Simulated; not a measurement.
Stretching the B1–Cl4 bond in BClH2 (SMILES BCl) (multiplicity 1 held, fragments rigid). Energies count from the point at 1.742 Å.
Geometry at that point (charge 0, multiplicity 1):
| atom | x (Å) | y (Å) | z (Å) |
|---|---|---|---|
| B | -0.0167 | -0.3990 | -1.1183 |
| H | -1.0656 | -0.4900 | -1.6631 |
| H | 1.0164 | -0.6832 | -1.6253 |
| Cl | 0.0078 | 0.1864 | 0.5224 |

U- levels take the lowest unrestricted solution at each point, which mixes spins at long bonds.

Correlated levels freeze the cores.

Run with an electronic-structure code (Gaussian orbitals). Values without a source in brackets are computed.

Problem. Give the energy at R = 5.575 Å at the level U-SCS-MP2/cc-pV(T+d)Z.

Solution. 5.48 eV

Problem. What energy at R = 5.575 Å does U-MP2/cc-pV(T+d)Z give?

Solution. 5.61 eV

Doubts at one or more of the structures used: a spin-contaminated determinant (U-MP2/cc-pV(T+d)Z, U-SCS-MP2/cc-pV(T+d)Z).

The program is a first-principles code.
